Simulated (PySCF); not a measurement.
Geometry:
```
atom   x (Å)   y (Å)   z (Å)
  W1   0.090  -0.004   0.075
  O2  -0.033  -0.143   1.757
  O3   1.744  -0.011  -0.285
 Br4  -0.870   2.098  -0.620
 Br5  -0.930  -1.940  -0.928
```

Geometry: PBE0-D3(BJ)/def2-SVP; GIAO absolute shieldings from PySCF, gas phase, scalar relativity only through the core potential, averaged over equivalent atoms.

At KT2/pcSseg-1 (def2-TZVP on W) (156 basis functions, 24 s wall time on 1 thread of an Arm Neoverse V1, shared host):
| atoms | σ (ppm) |
| --- | --- |
| O2/O3 | -550.7 |
| Br4/Br5 | 1876.2 |

Problem. Predict the values at PBE0/pcSseg-1 (def2-TZVP on W) on the same geometry.

Solution. 
| atoms | σ at PBE0/pcSseg-1 (def2-TZVP on W) | change |
| --- | --- | --- |
| O2/O3 | -633.8 | -83.1 |
| Br4/Br5 | 1945.7 | +69.5 |

The largest change is at O2/O3 (oxygen bonded to W). Cost: 156 basis functions, 18 s wall time on 1 thread of an Arm Neoverse V1, shared host.

W is described by an effective core potential, so it has no shielding of its own here; spin–orbit effects on the atoms bonded to it, which can be large, are absent, and the values of these neighbours are rough. Relativistic effects, spin–orbit coupling among them, are left out; they matter for Br and for the light atoms bonded to it.
